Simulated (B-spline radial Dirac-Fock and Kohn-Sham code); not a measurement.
**Ra 4d5/2: cross section and angular parameters**

System: the free radium atom, [Rn] 7s2; threshold 603.0 eV (tabulated edge). Calculated with a B-spline atomic structure program, using Dirac-Hartree-Slater photoionisation with a Latter tail; cross sections with all multipoles, angular parameters from the dipole term and its interference with E2.

For linearly polarised light dσ/dΩ = σ/(4π) [1 + β P₂(cos θ) + (δ + γ cos²θ) sin θ cos φ], with θ from the polarisation vector and φ the angle between the beam and the projection of the electron momentum on the plane normal to the polarisation.

```csv
hν (eV),σ (kb),β,γ,δ
714,370,-0.380,-0.104,0.087
744,372,-0.274,-0.126,0.139
800,370,-0.059,-0.057,0.172
954,345,0.404,0.174,0.123
1290,257,0.898,0.167,0.034
1830,152,1.189,-0.017,0.008
1900,143,1.209,-0.030,0.008
2000,130,1.234,-0.044,0.008
2070,122,1.249,-0.051,0.008
2120,117,1.259,-0.054,0.009
2340,96.4,1.294,-0.059,0.011
2880,62.5,1.341,-0.016,0.020
3990,29.5,1.360,0.182,0.040
5414.7,?,?,?,?
8220,4.19,1.240,1.007,0.114
10700,1.89,1.159,1.372,0.158
11600,1.47,1.131,1.485,0.174
12000,1.32,1.120,1.532,0.181
12400,1.19,1.108,1.578,0.188
```

Problem. Give the values at Cr Kα (5414.7 eV).

Solution. σ = 13.5 kb, β = 1.332, γ = 0.483, δ = 0.065.
